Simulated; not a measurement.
Reaction (formal exchange of groups at a Zr–N bond): `[NH2][Zr]([NH2])([NH2])[NH2]` + CH₄ → `[CH3][Zr]([NH2])([NH2])[NH2]` + NH₃

Gas-phase electronic energies from the program, PBE0-D4/def2-TZVP geometries. CBS: MP2 limit from def2 TZ/QZ plus the TZ coupled-cluster correction, frozen cores. This one scheme is used for every species. DFT in def2-TZVPP. Elements past krypton have def2 core potentials. For Zr outer-core shells are correlated without core-valence functions, which leaves a few kJ/mol of doubt a bond. Each species was taken in one conformer, which may not be the lowest.

`[NH2][Zr]([NH2])([NH2])[NH2]`:

```xyz
13

N     1.639   -1.175    0.359
Zr    0.000    0.000    0.000
N    -1.543   -1.154   -0.696
N    -0.548    0.915    1.749
N     0.452    1.413   -1.413
H     1.785   -2.129    0.063
H     2.410   -0.902    0.953
H    -2.374   -1.433   -0.193
H    -1.628   -1.466   -1.654
H    -0.541    0.459    2.652
H    -0.781    1.888    1.885
H    -0.240    1.916   -1.952
H     1.369    1.668   -1.753
```

CH₄:

Cartesian coordinates in Å:
```
C 0.000 0.000 0.000
H 0.179 0.335 -1.021
H 0.346 -1.027 0.111
H -1.067 0.050 0.217
H 0.542 0.643 0.693
```

`[CH3][Zr]([NH2])([NH2])[NH2]`:

Z-matrix (Å, degrees):
```
C
Zr 1 2.249
H 1 1.097 2 111.7
H 1 1.097 2 111.7 3 -120.0
H 1 1.097 2 111.7 3 120.0
N 2 2.039 1 108.0 3 -49.9
N 2 2.039 1 108.0 3 -169.9
N 2 2.039 1 108.0 3 70.1
H 6 1.010 2 128.1 1 -124.3
H 6 1.012 2 123.4 1 51.5
H 7 1.010 2 128.0 1 -124.3
H 7 1.012 2 123.5 1 51.6
H 8 1.012 2 123.4 1 51.6
H 8 1.010 2 128.0 1 -124.3
```

NH₃:

Cartesian coordinates in Å:
```
N 0.010 -0.251 -0.128
H 0.764 -0.139 0.538
H 0.082 0.512 -0.790
H -0.856 -0.122 0.380
```

Problem. Is it downhill or uphill in electronic energy at CCSD(T)/CBS, and by how much? (Best estimate.)

Solution. The program gave: Uphill: ΔE = +1.13 eV.

Problem. What do these levels give: ωB97M-V, B2PLYP, CCSD(T)/def2-SVP, SCS-MP2/def2-TZVPP, CCSD(T)/def2-TZVPP, HF/CBS(def2)? (Estimate.)

Solution. Computed: ωB97M-V 1.13, B2PLYP 1.18, CCSD(T)/def2-SVP 1.27, SCS-MP2/def2-TZVPP 1.16, CCSD(T)/def2-TZVPP 1.13, HF/CBS(def2) 1.19 eV.

Largest T1 diagnostic among the species: 0.016.

In def2-TZVPP, CCSD(T) changes the Hartree–Fock value by −0.06 eV (the triples alone add −0.00 eV) and MP2 changes it by −0.04 eV. Leaving LDA and LC-ωPBE aside and taking each functional with its dispersion term where it has one, the values, not all of them listed here, spread over 0.08 eV, from HSE06-D4 to CAM-B3LYP-D4. At CCSD(T), def2-SVP lies +0.14 eV from the extrapolated value and def2-TZVPP +0.00 eV.

Wall-clock times of runs on species here (4 to 14 atoms): PBE0-D4/def2-TZVPP single point (4 runs), 0.25 to 3.8 s each on 2 to 4 threads, plus one NVIDIA H100 GPU for one of the runs; B3LYP-D4/def2-TZVPP single point (4 runs), 0.4 to 6.5 s each on 2 to 4 threads, plus one NVIDIA H100 GPU for one of the runs; CCSD(T)/def2-TZVPP single point (4 runs), 0.55 s to 24 min each on 2 to 4 threads, plus one NVIDIA H100 GPU for one of the runs; PBE0-D4/def2-TZVP vibrational analysis (4 runs), 1.7 s to 3.8 min each on 2 to 4 threads, plus one NVIDIA H100 GPU for one of the runs. They ran on AMD EPYC 7R13 or Arm Neoverse V2 (where recorded). Some hosts and some GPUs were shared with other jobs. The program was a development build.
